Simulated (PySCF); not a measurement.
Substituent effects on chemical shifts

Parent skeleton `[CH3:1][N:2]([CH3:3])[SiH2:4][SH:5]`; one hydrogen on atom 1 is replaced by X. Hydrogens on one atom are averaged.

[PySCF 2.14: coordinates at the GFN2-xTB level; PBE0/pcSseg-1 with gauge-including orbitals; equivalent nuclei averaged; non-relativistic Hamiltonian; one conformer; isolated molecule]

Shifts are taken against calculated references (same method and geometry level): TMS for $^{13}$C, $^{29}$Si, $^{1}$H; NH3 for $^{15}$N; $^{33}$S against CS2.

Parent (X = H): C1 39.8, N2 10.0, C3 39.8, Si4 -24.7, S5 -264.2, H(C1) 2.59, H(C3) 2.59, H(Si4) 5.44, H(S5) -0.27 ppm. Effects are Δδ = δ(X) − δ(H), positive for deshielding.

**Question.** Order these by the shift of C1, most shielded first.
A. X = CH2SiH3
B. X = CH2CN
C. X = CH=NMe
D. X = allyl
E. X = C2H5
F. X = propynyl

**Answer.** F (+4.1 ppm), C (+8.7 ppm), A (+10.5 ppm), B (+13.1 ppm), E (+17.1 ppm), D (+18.8 ppm).

**Question.** Order these by the shift of S5, most shielded first.
A. X = CH2NH2
B. X = C2H5
C. X = CH2CN
D. X = CH2SiH3
E. X = iPr
F. X = CH=NMe

**Answer.** C (-2.8 ppm), B (+0.0 ppm), E (+2.6 ppm), D (+30.7 ppm), F (+40.6 ppm), A (+76.3 ppm).

**Question.** Order these by the shift of C3, most shielded first.
A. X = allyl
B. X = isopropenyl
C. X = CH2CN

**Answer.** B (-4.3 ppm), C (-2.3 ppm), A (+3.2 ppm).

Experimental scales use liquid or dissolved standards, which lie at an offset from isolated NH3 (liquid NH3: subtract about 20 ppm).

Run times: 10 timed runs behind this (PBE0/pcSseg-1 NMR shielding; inputs of 14 to 23 atoms) took 37 s to 2.1 min of wall time each (median 95 s), on one thread of Intel Xeon at 2.5 GHz. The hosts were shared, so the times are rough.
